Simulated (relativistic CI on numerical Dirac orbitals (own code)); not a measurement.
## Slater and spin-orbit integrals, Rf LXIV

Method of calculation: Dirac-Coulomb-Breit CI, KLI orbitals optimised for each configuration, model QED (radiative potential, 1s self-energy scaled to tabulated hydrogen-like ionisation energies), unscaled Slater integrals (own radial code, finite nucleus).

Slater integrals F^k, G^k are unscaled and averaged over j, outside the closed core [Ar] 3d10; ζ comes from projecting the Hamiltonian with its Breit term on Σ l·s of the shell.

- 4s2 4p6 4d5: F^2(4d,4d) = 381210, F^4(4d,4d) = 259680, ζ(4d) = 348830 cm⁻¹; <r>(4d) = 0.2602, <r^2>(4d) = 0.07762 (bohr units).
- 4s2 4p6 4d4 4f: F^2(4d,4d) = 381030, F^4(4d,4d) = 259550, ζ(4d) = 348520, F^2(4d,4f) = 386370, F^4(4d,4f) = 249840, G^1(4d,4f) = 367920, G^3(4d,4f) = 261920, G^5(4d,4f) = 195000, ζ(4f) = 77003 cm⁻¹; <r>(4d) = 0.2604, <r^2>(4d) = 0.07771, <r>(4f) = 0.2376, <r^2>(4f) = 0.06359 (bohr units).
- 4s2 4p5 4d6: ζ(4p) = 3.1099e+06, F^2(4d,4d) = 381170, F^4(4d,4d) = 259640, F^2(4p,4d) = 380400, G^1(4p,4d) = 465550, G^3(4p,4d) = 298520, ζ(4d) = 348140 cm⁻¹; <r>(4p) = 0.2586, <r^2>(4p) = 0.07623, <r>(4d) = 0.2602, <r^2>(4d) = 0.07764 (bohr units).

Give the Racah parameters of the d shell in 4s2 4p6 4d5.

B = F²/49 − 5F⁴/441 = 4836 cm⁻¹ and C = 35F⁴/441 = 20609 cm⁻¹.

Averages of the first 9 configurations, taken without configuration mixing, which lowers the lowest level and can move excited configurations by several eV; other configurations of the list can lie among them:

```tsv
Configuration	Parity	States	Average energy above the lowest level (eV)
4s2 4p6 4d5	even	252	219.6
4s2 4p6 4d4 4f	odd	2940	619.5
4s2 4p5 4d6	odd	1260	777.9
4s 4p6 4d5 4f	odd	7056	1771.7
4p6 4d7	even	120	2539.1
4p5 4d8	odd	270	3092.7
4s2 4p6 4d3 5s2	even	120	2640.1
4s2 4p6 4d2 4f 5s2	odd	630	3037.8
4s 4p6 4d3 4f 5s2	odd	3360	4192.6
```

Timing: the run behind this needed 1 s of wall time on one thread of Arm Neoverse V2. The host was shared with other jobs, which can slow a run.
